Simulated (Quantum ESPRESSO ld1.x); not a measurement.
The tin anion Sn0.25-, 50.25 electrons, occupied as [Kr] 4d10 5s2 5p(up 1.25, down 1) (fractional occupations, a model configuration).

All-electron calculation, scalar-relativistic Kohn-Sham, LDA (Slater exchange, Perdew-Wang correlation), spin-polarised, spherical densities, point nucleus. Program: ld1.x of Quantum ESPRESSO 7.5.

Energy parts (eV):
| part | energy |
|---|---|
| total | -167945.85 |
| kinetic | 175304.55 |
| electron-nucleus | -406353.34 |
| Hartree | 67441.09 |
| exchange-correlation | -4338.16 |

Orbitals (lengths in bohr, moments of r in powers of bohr; <r^-3> diverges for s and p1/2):
orbital,occ.,eigenvalue (eV),<r^2>,<r^-3>
1s up,1,-28978.4,0.001145,-
1s down,1,-28978.4,0.001145,-
2s up,1,-4374.16,0.01860,-
2s down,1,-4374.16,0.01860,-
2p up,3,-3928.91,0.01468,4692
2p down,3,-3928.91,0.01468,4692
3s up,1,-842.180,0.1321,-
3s down,1,-842.177,0.1321,-
3p up,3,-696.670,0.1327,868.4
3p down,3,-696.666,0.1327,868.4
3d up,5,-471.978,0.1177,119.5
3d down,5,-471.975,0.1177,119.5
4s up,1,-131.949,0.7583,-
4s down,1,-131.941,0.7583,-
4p up,3,-87.8546,0.8977,158.2
4p down,3,-87.8459,0.8976,158.2
4d up,5,-24.2046,1.447,14.64
4d down,5,-24.1836,1.445,14.65
5s up,1,-9.2616,6.618,-
5s down,1,-9.1453,6.614,-
5p up,1.25,-2.4761,13.19,8.915
5p down,1,-2.3593,13.36,8.868

The highest occupied level is 5p down at -2.359 eV. The density falls to 0.001 e/bohr^3 at r = 4.86 bohr. Spin moment in Bohr magnetons: 0.25. Summed over all electrons, <r^2> = 66.80 bohr^2, which gives a Langevin (diamagnetic) susceptibility term of -52.9 x 10^-6 cm^3/mol.

The calculation behind this took 0.82 s of wall time on one thread (processor not recorded).
